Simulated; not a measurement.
Values are calculated unless marked as measured or tabulated.
Question: Valence configurations of Po IV. Code: a radial shooting solver on a logarithmic mesh with Libxc functionals. Model: Dirac Kohn-Sham, LDA (Slater exchange, Perdew-Wang correlation), spin-unpolarised, spherical densities, finite nucleus; open shells are shared between the two j in proportion to 2j + 1; Fermi nuclear charge, rms radius 5.5628 fm. Order these by energy: [Xe] 4f14 5d10 6s1 6p2; [Xe] 4f14 5d9 6s2 6p2; [Xe] 4f13 5d10 6s2 6p2; [Xe] 4f14 5d10 6p3; [Xe] 4f14 5d10 6s1.5 6p1.5; [Xe] 4f14 5d9.5 6s2 6p1.5; [Hg] 6p1; [Xe] 4f13.5 5d10 6s2 6p1.5; [Xe] 4f13 5d9.5 6s2 6p2.5.

Answer: From the lowest, in eV above it: [Hg] 6p1 0.000; [Xe] 4f14 5d10 6s1.5 6p1.5 6.712; [Xe] 4f14 5d10 6s1 6p2 13.476; [Xe] 4f14 5d9.5 6s2 6p1.5 16.187; [Xe] 4f14 5d10 6p3 27.160; [Xe] 4f14 5d9 6s2 6p2 33.190; [Xe] 4f13.5 5d10 6s2 6p1.5 88.184; [Xe] 4f13 5d10 6s2 6p2 181.25; [Xe] 4f13 5d9.5 6s2 6p2.5 200.04. NIST lists [Hg] 6p1 as the ground configuration; this level of theory agrees among the configurations tried. The energies are those of spherical spin-averaged densities, not of single terms.

Run times: 9 timed runs behind this took 0.15 to 0.16 s of wall time each (median 0.16 s), on one thread (processor not recorded).
